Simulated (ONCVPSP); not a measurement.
Lr (Z = 103): ONCV pseudisation with Wu-Cohen, scalar-relativistic reference atom.

| Item | Value |
| --- | --- |
| Element | lawrencium (Lr) |
| Generator | ONCVPSP 4.0.1 |
| Type | optimised norm-conserving Vanderbilt (ONCV) |
| Functional | Wu-Cohen |
| Relativity | scalar-relativistic |
| Frozen core | [Xe] 4f14 5d10 |
| Valence charge | 25 |
| Reference configuration | 5f14 6s2 6p6 7s2 7p1 |
| Partial waves | 6s+7s: rc 1.50 bohr, ncon 4, nbas 7, qcut 10.2 1/bohr, 2 projectors; 6p+7p: rc 2.60 bohr, ncon 4, nbas 7, qcut 4.3 1/bohr, 2 projectors; d scattering state at 0.36 Ha: rc 2.55 bohr, ncon 3, nbas 7, qcut 4.5 1/bohr, 2 projectors, debl 3.1 Ha; 5f: rc 0.85 bohr, ncon 4, nbas 9, qcut 14.9 1/bohr, 3 projectors, debl 0.7 Ha |
| Local potential | polynomial inside 0.65 bohr (lpopt 3, dvloc0 2 Ha) |
| Core correction | Teter function, fcfact 4.75, rcfact 1.1 |

All-electron outer shells of the reference configuration (Wu-Cohen, scalar-relativistic, ld1.x):

```csv
shell,level (eV),outermost node (bohr),outermost maximum (bohr)
5d,-160.56,0.36,0.64
6s,-73.73,0.62,1.07
6p,-32.39,0.72,1.32
5f,-14.31,0.35,0.76
7s,-6.62,1.40,2.83
7p,-1.87,1.84,4.22
```

**Question.** Is a potential produced?

**Answer.** No. ONCVPSP 4.0.1 stopped with "ERROR pspot: first pseudo wave function has node, program will stop": the optimised pseudo-wave of the first projector has a node, so the radial equation cannot be inverted for a potential. It happened in the s channel.

Run time: the ONCVPSP run behind this lasted 0.29 s of wall time on one thread (processor not recorded).
